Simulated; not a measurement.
Computed with an electronic-structure code on PBE0-D4/def2-TZVP structures; ΔE is electronic, products minus reactants. CCSD(T)/CBS is the MP2 limit (def2-TZVPP, def2-QZVPP) plus CCSD(T) − MP2 in def2-TZVPP, frozen cores. Functionals use def2-TZVPP. B3LYP here is the variant with VWN-RPA as its local correlation; programs differ in this. For Ge outer-core shells are correlated without core-valence functions, which leaves a few kJ/mol of doubt a bond. Scalar relativity is left out up to krypton. Each species was taken in one conformer, which may not be the lowest.

`BS[CH2][GeH3]` + `[NH2][GeH3]` → `[GeH3][NH][GeH3]` + `BSC`  (ligand exchange at a Ge–C bond)

`BS[CH2][GeH3]`:

Cartesian coordinates in Å:
```
B -1.563 1.572 0.161
S -1.376 0.012 0.932
C -0.342 -0.963 -0.189
Ge 1.570 -0.579 0.058
H -2.216 2.371 0.760
H -1.072 1.801 -0.902
H -0.537 -2.014 0.028
H -0.639 -0.767 -1.219
H 1.822 0.897 -0.280
H 1.948 -0.849 1.522
H 2.406 -1.480 -0.870
```

`[NH2][GeH3]`:

```xyz
7

N    -0.883    0.675   -0.340
Ge    0.400   -0.484    0.300
H    -0.715    1.641   -0.094
H    -1.011    0.624   -1.341
H    -0.031   -1.898   -0.117
H     1.828   -0.220   -0.236
H     0.412   -0.338    1.829
```

`[GeH3][NH][GeH3]`:

```xyz
10

Ge   -0.033    1.019   -1.266
N     0.686    0.208    0.216
Ge   -0.211   -1.015    1.253
H    -0.100    0.085   -2.497
H     0.838    2.238   -1.615
H    -1.459    1.446   -0.883
H     1.679    0.034    0.146
H    -0.317   -2.408    0.591
H    -1.624   -0.453    1.468
H     0.542   -1.155    2.587
```

`BSC`:

```xyz
8

B     1.033    0.027   -1.203
S    -0.673   -0.179   -0.875
C    -0.849   -0.029    0.919
H     1.813    0.222   -0.321
H     1.354   -0.040   -2.350
H    -1.275   -0.952    1.313
H    -1.525    0.797    1.142
H     0.122    0.155    1.374
```

Question: Is it downhill or uphill in electronic energy at CCSD(T)/CBS, and by how much? (An estimate is asked.)

Answer: The calculation gave: Downhill: ΔE = -0.22 eV.

Question: What do these levels give: PBE0-D4, B3LYP-D4, ωB97X-V, PBE0, SCS-MP2/def2-TZVPP, MP2/def2-QZVPP? (Best estimate.)

Answer: Computed: PBE0-D4 -0.20, B3LYP-D4 -0.24, ωB97X-V -0.25, PBE0 -0.22, SCS-MP2/def2-TZVPP -0.28, MP2/def2-QZVPP -0.23 eV.

Largest T1 diagnostic among the species: 0.014.

In def2-TZVPP, CCSD(T) changes the Hartree–Fock value by +0.13 eV (the triples alone add +0.01 eV) and MP2 changes it by +0.14 eV.

Wall times of runs on species here (7 to 11 atoms): PBE0-D4/def2-TZVPP single point (4 runs), 1.4 to 3 s each; B3LYP-D4/def2-TZVPP single point (4 runs), 1.9 to 4.5 s each; wB97X-V/def2-TZVPP single point (4 runs), 4.2 to 7.5 s each; MP2/def2-QZVPP single point (4 runs), 9 to 21 s each; PBE0-D4/def2-TZVP vibrational analysis (3 runs), 38 to 94 s each; CCSD(T)/def2-TZVPP single point (4 runs), 17 s to 2.4 min each. They ran on 2 to 4 threads of Arm Neoverse V2 (where recorded). Some hosts were shared with other jobs. The program was a development build.
